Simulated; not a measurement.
Reactions of ClFH4OSi2 (`O[SiH](F)[SiH2]Cl`).

Program: an electronic-structure code. Geometries: PBE0-D4/def2-TZVP. ΔE: electronic, gas phase. CCSD(T)/CBS is the MP2 limit (def2-TZVPP, def2-QZVPP) plus CCSD(T) − MP2 in def2-TZVPP, frozen cores. This one scheme is used for every species. DFT in def2-TZVPP. One conformer a species, not always the lowest.

| reaction | CCSD(T)/CBS(def2) (eV) |
| --- | --- |
| `O[SiH](F)[SiH2]Cl` + `O[SiH](O)S` → `O[SiH](O)S[SiH](O)F` + `[SiH3]Cl` | -1.00 |
| `O[SiH](F)[SiH2]Cl` + `O[SiH2]O` → `O[SiH2]O[SiH2]Cl` + `O[SiH2]F` | ? |
| `O[SiH](F)[SiH2]Cl` + `S[SiH2]Cl` → `Cl[SiH2]S[SiH2]Cl` + `O[SiH2]F` | -0.85 |
| `O[SiH](F)[SiH2]Cl` + `N[SiH](O)O` → `O[SiH](O)N[SiH2]Cl` + `O[SiH2]F` | ? |
| `O[SiH](F)[SiH2]Cl` + `C=CCN` → `C=CCN[SiH2]Cl` + `O[SiH2]F` | -0.92 |
| `O[SiH](F)[SiH2]Cl` + `N[SiH2]F` → `O[SiH](F)N[SiH2]F` + `[SiH3]Cl` | -0.97 |
| `O[SiH](F)[SiH2]Cl` + `C=CF` → `C=C(F)[SiH](O)F` + `[SiH3]Cl` | -0.12 |
| `O[SiH](F)[SiH2]Cl` + `C=N` → `C=N[SiH](O)F` + `[SiH3]Cl` | -0.70 |
| `O[SiH](F)[SiH2]Cl` + `CCN` → `CCN[SiH2]Cl` + `O[SiH2]F` | -0.87 |
| `O[SiH](F)[SiH2]Cl` + `C#N` → `N#C[SiH2]Cl` + `O[SiH2]F` | ? |

Task: Fill in the missing values. (An estimate is asked.)

Result: The calculation gave: `O[SiH](F)[SiH2]Cl` + `O[SiH2]O` → `O[SiH2]O[SiH2]Cl` + `O[SiH2]F`: -1.40 eV; `O[SiH](F)[SiH2]Cl` + `N[SiH](O)O` → `O[SiH](O)N[SiH2]Cl` + `O[SiH2]F`: -0.91 eV; `O[SiH](F)[SiH2]Cl` + `C#N` → `N#C[SiH2]Cl` + `O[SiH2]F`: -0.48 eV.

Largest T1 diagnostic: 0.014, for `C#N`.

Wall-clock times of runs on species here (3 to 14 atoms): PBE0-D4/def2-TZVPP single point (23 runs), 0.3 to 17 s each on 2 to 4 threads, plus one NVIDIA H100 GPU for 4 of the runs; PBE0-D4/def2-TZVP vibrational analysis (18 runs), 3.6 s to 5.1 min each on 2 to 4 threads. They ran on various AMD EPYC, Arm Neoverse and Intel Xeon processors (where recorded). Some hosts and some GPUs were shared, so the times are rough. The program was a development build.
